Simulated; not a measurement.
B III, 3 electrons, occupied as [He] 2s1. All-electron calculation, Dirac Kohn-Sham, exchange-only B88, spin-unpolarised, spherical densities, finite nucleus; Fermi nuclear charge, rms radius 2.406 fm. Program: a radial shooting solver on a logarithmic mesh with Libxc functionals.

Normalised radial functions P(r) = r R(r) (large component), r in bohr:

```
   r/bohr * 1s1/2, o 2s1/2 (the largest magnitude, 1.57, reaches the edge; | marks zero, & curves that meet)
  0.01833                             | o   *
  0.02239                             | o    *
  0.02757                             | o      *
  0.03367                             |  o      *
  0.04113                             |  o        *
  0.05023                             |   o         *
  0.06135                             |   o           *
  0.07494                             |    o             *
  0.09153                             |    o               *
   0.1118                             |     o                *
   0.1365                             |     o                  *
   0.1681                             |     o                   *
   0.2053                             |     o                    *
   0.2508                             |    o                     *
   0.3063                             |   o                    *
   0.3741                             | o                   *
    0.457                             o                  *
   0.5582                          o  |              *
   0.6817                       o     |         *
   0.8327                   o         |     *
    1.025                 o           |  *
    1.252               o             | *
    1.529               o             |*
    1.868                 o           *
    2.282                    o        *
    2.787                       o     *
    3.404                          o  *
    4.157                            o*
    5.078                             &
```

1s1/2: eigenvalue -210.55 eV, 0 radial nodes, <r> = 0.328 bohr, 90 % of the charge inside 0.590 bohr. 2s1/2: eigenvalue -30.759 eV, 1 radial node at r = 0.454 bohr, <r> = 1.65 bohr, 90 % of the charge inside 2.54 bohr.

Run time: the calculation behind this took 0.03 s (wall time) on one thread (processor not recorded).
